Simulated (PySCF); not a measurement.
## Electronic absorption of C8H8FN

Species: C8H8FN.
SMILES: `C/N=C\c1ccc(F)cc1`

Level of theory: TDDFT CAM-B3LYP/def2-SVPD, vertical, gas phase, core orbitals frozen in the response (PySCF). Isolated species at its PBE0-D3(BJ)/def2-SVP geometry (one conformer only). Torsions of this conformer, `[CH3:1]/[N:2]=[CH:3]\[c:4]1[cH:5][cH:6][c:7]([F:8])[cH:9][cH:10]1`: N2–C3–C4–C5 -37°.

Q: What does the calculation give for the low-lying excited states?

A: 

```
state  λ (nm)  E (eV)       f   main configurations (H = HOMO, L = LUMO)
   S1   280.1    4.43  0.0040                     H-1→L (50%), H→L (33%)
   S2   239.0    5.19  0.0045    H→L+1 (47%), H-2→L (34%), H-1→L+1 (13%)
   S3   225.2    5.51   0.281                     H→L (57%), H-1→L (31%)
   S4   200.5    6.18   0.024                 H-1→L+1 (57%), H→L+1 (36%)
   S5   188.9    6.56   0.229    H-2→L (50%), H-1→L+1 (24%), H→L+1 (13%)
   S6   185.6    6.68   0.497                              H-2→L+1 (70%)
   S7   183.1    6.77   0.036  H→L+2 (33%), H-1→L+2 (16%), H-1→L+3 (12%)
   S8   176.5    7.03   0.030                 H→L+2 (54%), H-1→L+2 (12%)
   S9   174.2    7.12   0.019    H-1→L+2 (39%), H-3→L (20%), H→L+4 (12%)
  S10   170.9    7.26   0.017  H-3→L (45%), H-1→L+3 (14%), H-1→L+2 (12%)
```

Triplets, Tamm–Dancoff:

| state | E (eV) | λ (nm) | main configurations (H = HOMO, L = LUMO) |
| --- | --- | --- | --- |
| T1 | 3.63 | 341.1 | H→L (80%) |
| T2 | 3.78 | 327.9 | H-1→L (75%) |
| T3 | 4.52 | 274.5 | H→L+1 (37%), H-2→L+1 (23%), H-1→L+1 (19%) |
| T4 | 4.54 | 273.1 | H-2→L+1 (44%), H→L+1 (25%) |

The lowest singlet lies at 4.43 eV (280 nm, ultraviolet) and is very weak; its leading configuration is HOMO-1→LUMO (50%). The strongest level in the table is S6 at 6.68 eV (186 nm, f = 0.497). Löwdin shares by element: HOMO carbon 35% or more, nitrogen 24% (atoms not listed hold the other 41%); LUMO carbon 41% or more, nitrogen 17% (atoms not listed hold the other 42%). Weighted by f, the mean energy of these states is 6.37 eV. The listed states span 2.83 eV, and the widest gap between neighbours is 0.76 eV (S1 to S2). Orbital energies (eV): HOMO-3 -10.31, HOMO-2 -9.19, HOMO-1 -8.59, HOMO -8.37, LUMO -0.25, LUMO+1 0.21, LUMO+2 1.24. All these states lie below the vertical ionisation energy of 8.99 eV (ΔSCF). Only the lowest 10 singlets were computed, as vertical energies without vibronic structure.

Time: 9.9 min wall; peak memory 1.4 GiB. Hardware: an Arm Neoverse V2 with one thread, shared host with 96 logical CPUs at a one-minute load of 42.
